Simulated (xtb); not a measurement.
xtb input (GFN1-xTB):

```bash
xtb mol.xyz --gfn 1 --sp --chrg -1 --uhf 0
```
mol.xyz:
```
4

F     -1.95477787     0.89537112    -0.04305577
C     -1.45726719    -0.39229940     0.25125928
Br     0.79584681    -0.13801279    -0.01053057
H     -1.51803441    -0.87409582    -0.75148368
```

End of the output:

```
         :::::::::::::::::::::::::::::::::::::::::::::::::::::
         ::                     SUMMARY                     ::
         :::::::::::::::::::::::::::::::::::::::::::::::::::::
         :: total energy             -11.794900987140 Eh    ::
         :: gradient norm              0.056311352565 Eh/a0 ::
         :: HOMO-LUMO gap              3.057561827041 eV    ::
         ::.................................................::
         :: SCC energy               -11.813221124669 Eh    ::
         :: -> electrostatic           0.170900873090 Eh    ::
         :: repulsion energy           0.019069091346 Eh    ::
         :: dispersion energy         -0.000748953817 Eh    ::
         :: halogen bond corr.         0.000000000000 Eh    ::
         :: add. restraining           0.000000000000 Eh    ::
         :: total charge              -1.000000000000 e     ::
         :::::::::::::::::::::::::::::::::::::::::::::::::::::

           -------------------------------------------------
          |                Property Printout                |
           -------------------------------------------------

    * Orbital Energies and Occupations

         #    Occupation            Energy/Eh            Energy/eV
      -------------------------------------------------------------
         1        2.0000           -0.5463890             -14.8680
         2        2.0000           -0.3695345             -10.0555
         3        2.0000           -0.3222186              -8.7680
         4        2.0000           -0.2790503              -7.5933
         5        2.0000           -0.2643347              -7.1929
         6        2.0000           -0.2402284              -6.5369
         7        2.0000           -0.1545218              -4.2048
         8        2.0000           -0.1241874              -3.3793
         9        2.0000           -0.1191165              -3.2413
        10        2.0000           -0.0936210              -2.5476 (HOMO)
        11                          0.0187423               0.5100 (LUMO)
        12                          0.1847025               5.0260
        13                          0.2101030               5.7172
        14                          0.2327739               6.3341
        15                          0.2336818               6.3588
Note: The following floating-point exceptions are signalling: IEEE_DENORMAL
normal termination of xtb
        16                          0.2517512               6.8505
        17                          0.2848351               7.7508
        18                          0.3316372               9.0243
        19                          0.5655946              15.3906
      -------------------------------------------------------------
                  HL-Gap            0.1123633 Eh            3.0576 eV
             Fermi-level           -0.0374393 Eh           -1.0188 eV

  Mulliken/CM5 charges         n(s)   n(p)   n(d)
     1F    -0.37574 -0.39850   1.862  5.514  0.000
     2C    -0.16978 -0.20449   1.429  2.741  0.000
     3Br   -0.35663 -0.35220   1.985  5.358  0.014
     4H    -0.09785 -0.04480   1.098  0.000  0.000

Wiberg/Mayer (AO) data.
largest (>0.10) Wiberg bond orders for each atom

 ---------------------------------------------------------------------------
     #   Z sym  total        # sym  WBO       # sym  WBO       # sym  WBO
 ---------------------------------------------------------------------------
     1   9 F    0.949 --     2 C    0.881
     2   6 C    2.787 --     4 H    1.039     1 F    0.881     3 Br   0.868
     3  35 Br   0.926 --     2 C    0.868
     4   1 H    1.076 --     2 C    1.039
 ---------------------------------------------------------------------------

Topologies differ in total number of bonds
Writing topology from bond orders to xtbtopo.mol

 dipole moment from electron density (au)
     X       Y       Z
   1.5930  -0.0241  -0.5779  total (Debye):    4.308

           -------------------------------------------------
          | TOTAL ENERGY              -11.794900987140 Eh   |
          | GRADIENT NORM               0.056311352565 Eh/α |
          | HOMO-LUMO GAP               3.057561827041 eV   |
           -------------------------------------------------

------------------------------------------------------------------------
------------------------------------------------------------------------
 total:
 SCF:
```
